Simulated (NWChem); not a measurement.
Species: BNH₃F₃; SMILES of its parts FB(F)F.N

```xyz
8

B      0.0000     0.0000     0.2408
F      0.9222    -0.9622     0.5540
F     -1.2944    -0.3175     0.5540
F      0.3722     1.2797     0.5540
N      0.0000     0.0000    -1.4747
H     -0.6310     0.7177    -1.8327
H     -0.3060    -0.9054    -1.8327
H      0.9371     0.1876    -1.8327
```
Atoms are numbered in this order, from 1.

Level: B3LYP/6-31G* (spherical d) (NWChem), optimised geometry, unscaled harmonic frequencies. 

```
frequency (cm⁻¹)  IR intensity (km/mol)
----------------  ---------------------
139                                 0.0
264                                11.5
264                                11.5
418                                 0.6
449                                 0.5
449                                 0.5
662                               149.0
803                                 4.0
803                                 4.0
883                               218.9
1305                              343.9
1305                              343.9
1357                              216.1
1696                               29.3
1696                               29.3
3451                               13.6
3574                               37.3
3574                               37.3
```

```
Item                                                                                Value
-----------------------------------------------------------------------  ----------------
zero-point energy                                                           33.0 kcal/mol
thermal correction to the enthalpy at 298.15 K (with zero-point energy)     37.1 kcal/mol
heat capacity Cv                                                         18.7 cal/(mol K)
entropy at 298.15 K and 1 atm (symmetry number 3)                        72.2 cal/(mol K)
dipole moment                                                                      5.96 D
```

Rigid rotor and harmonic oscillator.
